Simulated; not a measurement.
Results of a calculation; reference values are marked as such.
Species: the hassium ion Hs4+. Configuration: [Xe] 4f14 5d10 5f14 6s1 6p6 6d5 (not the ground configuration).

Level of theory: scalar-relativistic Kohn-Sham, PBE, spin-polarised, spherical densities, finite nucleus; open shells are filled with parallel spins first (spin-orbit coupling, left out, can overturn this in heavy ions); Fermi nuclear charge, rms radius 5.97 fm (estimated from 0.836 A^(1/3) + 0.57 fm) (a radial shooting solver on a logarithmic mesh with Libxc functionals).

Energy parts (Ry):
| part | energy |
|---|---|
| total | -85036.0259 |
| kinetic | 109209.2561 |
| electron-nucleus | -223278.4882 |
| Hartree | 30302.9575 |
| exchange-correlation | -1269.7513 |

Orbitals (lengths in bohr, moments of r in powers of bohr; <r^-3> diverges for s and p1/2; r(90%) holds 90 % of the orbital's charge):
orbital  occ.  eigenvalue (Ry)      <r>  r(90%)  <r^-3>
1s up       1        -12801.56  0.01051  0.0199       -
1s down     1        -12801.55  0.01051  0.0199       -
2s up       1        -2562.576  0.04408  0.0696       -
2s down     1        -2562.557  0.04408  0.0696       -
2p up       3        -1975.398  0.04359  0.0717   97440
2p down     3        -1975.381  0.04359  0.0717   97440
3s up       1        -681.9251   0.1147   0.169       -
3s down     1        -681.9152   0.1147   0.169       -
3p up       3        -524.3358   0.1231   0.185   25240
3p down     3        -524.3258   0.1231   0.185   25240
3d up       5        -420.9588   0.1133   0.175    2337
3d down     5        -420.9444   0.1133   0.175    2337
4s up       1        -192.8421   0.2449   0.350       -
4s down     1        -192.8234   0.2449   0.350       -
4p up       3        -141.7586   0.2720   0.392    7201
4p down     3        -141.7400   0.2719   0.392    7201
4d up       5        -102.3768   0.2808   0.413   625.6
4d down     5        -102.3553   0.2808   0.413   625.7
4f up       7        -64.69023   0.2679   0.408   146.4
4f down     7        -64.66980   0.2679   0.408   146.4
5s up       1        -50.43986   0.4874   0.685       -
5s down     1        -50.39936   0.4875   0.685       -
5p up       3        -33.64701   0.5600   0.793    1990
5p down     3        -33.60876   0.5598   0.793    1990
5d up       5        -19.58792   0.6364   0.919   150.1
5d down     5        -19.54063   0.6355   0.917   150.4
5f up       7         -6.68258   0.7957    1.21   23.59
5f down     7         -6.58810   0.7880    1.20   23.98
6s up       1        -11.18670    1.020    1.44       -
6s down     0        -11.00383    1.013    1.43       -
6p up       3         -6.88495    1.265    1.80   370.0
6p down     3         -6.61741    1.256    1.79   380.9
6d up       5         -3.48951    1.712    2.49   18.05
6d down     0         -3.18505    1.728    2.53   17.94

The highest occupied level is 6d up at -47.477 eV. The configuration is held as typed, so some empty levels lie below it. The electron density at the nucleus is 2.82e+07 e/bohr^3 (large components only). Spin moment in Bohr magnetons: 6. The density falls to 0.001 e/bohr^3 at r = 3.41 bohr. Summed over all electrons, <r^2> = 48.83 bohr^2, which gives a Langevin (diamagnetic) susceptibility term of -38.7 x 10^-6 cm^3/mol.

Time and hardware: the calculation behind this needed 0.45 s on one thread (processor not recorded).
